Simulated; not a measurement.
Values are calculated unless marked as measured or tabulated.
Minus the highest occupied eigenvalue as an estimate of the ionisation energy, Bk80+ to Bk96+. The LB94 potential has the -1/r tail that LDA and GGA lack but no energy functional. Level of theory: Dirac Kohn-Sham, LB94 model potential, spin-unpolarised, spherical densities, finite nucleus; open shells fill j = l - 1/2 first; Fermi nuclear charge, rms radius 5.82 fm (estimated from 0.836 A^(1/3) + 0.57 fm) (a radial shooting solver on a logarithmic mesh with Libxc functionals).

\begin{tabular}{lrrrrrr}
species & configuration & HOMO & -e(HOMO) (eV) & <r> (bohr) & IE, NIST (eV) & kind \\ \hline
Bk80+ & [Ne] 3s2 3p5 & 3p3/2 & 11203.6 & 0.135 & 11190 & theory \\
Bk81+ & [Ne] 3s2 3p4 & 3p3/2 & 11378.9 & 0.135 & 11380 & theory \\
Bk82+ & [Ne] 3s2 3p3 & 3p3/2 & 11555.2 & 0.134 & 11550 & theory \\
Bk83+ & [Ne] 3s2 3p2 & 3p1/2 & 13141.7 & 0.118 & 13090 & theory \\
Bk84+ & [Ne] 3s2 3p1 & 3p1/2 & 13343.4 & 0.117 & 13300 & theory \\
Bk85+ & [Ne] 3s2 & 3s1/2 & 13779.3 & 0.126 & 13720 & theory \\
Bk86+ & [Ne] 3s1 & 3s1/2 & 13967.4 & 0.126 & 13910 & theory \\
Bk87+ & [Ne] & 2p3/2 & 28373 & 0.0517 & 28380 & theory \\
Bk88+ & [He] 2s2 2p5 & 2p3/2 & 28834 & 0.0514 & 28800 & theory \\
Bk89+ & [He] 2s2 2p4 & 2p3/2 & 29297 & 0.0512 & 29300 & theory \\
Bk90+ & [He] 2s2 2p3 & 2p3/2 & 29762 & 0.0509 & 29800 & theory \\
Bk91+ & [He] 2s2 2p2 & 2p1/2 & 35618 & 0.0404 & 35500 & theory \\
Bk92+ & [He] 2s2 2p1 & 2p1/2 & 36207 & 0.0401 & 36200 & theory \\
Bk93+ & [He] 2s2 & 2s1/2 & 37068 & 0.0502 & 37000 & theory \\
Bk94+ & [He] 2s1 & 2s1/2 & 37530 & 0.0500 & 37458 & theory \\
Bk95+ & [He] & 1s1/2 & 147419 & 0.0125 & 146917 & theory \\
Bk96+ & 1s1 & 1s1/2 & 149255 & 0.0125 & 149398 & theory \\
\end{tabular}

Reference values: NIST Atomic Spectra Database (exp. = measured, semi-emp. = semi-empirical, theory = theoretical value adopted there). Spin polarisation and multiplet splitting are left out.

Beside tabulated values, note that spin-unpolarised runs miss the spin-polarisation part of the exchange energy of open shells.

Run times: 17 timed runs behind this took 0.03 to 0.08 s of wall time each (median 0.05 s), on one thread (processor not recorded).
